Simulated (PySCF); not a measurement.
Magnetic shielding above rings: a mixed set.

NICS = −σ at a ghost point: NICS(0) at the centroid of the ring atoms, NICS(1) 1 Å to either side along the normal of their mean plane, zz for the tensor component along that normal. Level: GIAO PBE0/pcSseg-1 (PySCF, non-relativistic, gas phase) on the GFN2-xTB geometries, one conformer each. Atom numbers follow the mapped SMILES.

Problem. Order these rings by mean NICS(1)zz, lowest (most negative) first (ppm).
A. ring C4–O5–C6–C7–P9 in `[CH3:1][C:2](=[O:3])[c:4]1[o:5][cH:6][c:7]([CH3:8])[p:9]1`
B. ring C2–C3–N4–N5–C6–C7 in `[CH3:1][c:2]1[cH:3][n:4][n:5][cH:6][c:7]1[SiH3:8]`
C. ring Si3–C4–Si5–C10 in `[N:1]#[C:2][Si@H:3]1[CH2:4][Si@@H:5]([C:6](=[O:7])[CH2:8][SiH3:9])[CH2:10]1`
D. ring C3–P4–C5–O6–C7 in `[CH2:1]=[CH:2][c:3]1[p:4][cH:5][o:6][c:7]1[O:8][CH3:9]`
E. ring Si3–C4–C7–Si8 in `[N:1]#[C:2][Si@@H:3]1[C@@H:4]([CH:5]=[O:6])[CH2:7][Si@@H:8]1[CH2:9][SiH3:10]`
F. ring N4–C5–C6–C7–C8 in `[CH2:1]=[N:2][SiH2:3][n:4]1[cH:5][cH:6][cH:7][cH:8]1`
G. ring N2–C3–C4–C5–N6 in `[CH3:1][n:2]1[cH:3][cH:4][cH:5][n:6]1`

Solution. G (-31.9), F (-29.8), B (-27.8), A (-22.8), D (-19.3), E (1.6), C (3.6).

| SMILES | ring | NICS(0) | NICS(1) | NICS(1)zz | HOMA | rms pucker (Å) | ring atoms with four or more neighbours |
| --- | --- | --- | --- | --- | --- | --- | --- |
| Cn1cccn1 | 5-membered ring with 2 N; formal bonds all aromatic | -13.8 | -12.2 | -31.9 | 0.97 | 0.00 | 0 |
| C=N[SiH2]n1cccc1 | 5-membered ring with N; formal bonds all aromatic | -12.6 | -10.9 | -29.8 | 0.84 | 0.00 | 0 |
| Cc1cnncc1[SiH3] | 6-membered ring with 2 N; formal bonds all aromatic | -5.2 | -11.4 | -27.8 | 0.98 | 0.00 | 0 |
| CC(=O)c1occ(C)p1 | 5-membered ring with O and P; formal bonds all aromatic | -9.9 | -10.4 | -22.8 | 0.41 | 0.00 | 0 |
| C=Cc1pcoc1OC | 5-membered ring with O and P; formal bonds all aromatic | -10.0 | -9.0 | -19.3 | 0.42 | 0.00 | 0 |
| N#C[Si@@H]1[C@@H](C=O)C[Si@@H]1C[SiH3] | 4-membered ring with 2 Si; formal bonds all single | -1.0 | -1.1 | 1.6 | – | 0.16 | 4 |
| N#C[Si@H]1C[Si@@H](C(=O)C[SiH3])C1 | 4-membered ring with 2 Si; formal bonds all single | 1.3 | -0.7 | 3.6 | – | 0.07 | 4 |

NICS(0) gives another order. The isotropic NICS(1) gives another order. Over the 5 rings with a HOMA value its correlation coefficient with NICS(1)zz is -0.91. HOMA uses Krygowski's 1993 parameters; it is left out where a ring has a four-coordinate atom, a triple bond, no multiple bond or a kind of bond without parameters. NICS(1) and NICS(1)zz are means over the two faces.

Timing: 7 timed runs behind this (PBE0/pcSseg-1 NMR shielding; inputs of 12 to 21 atoms) took 19 to 86 s of wall time each (median 74 s), on one thread of Arm Neoverse V1 (where recorded). Some machines were shared with other jobs.
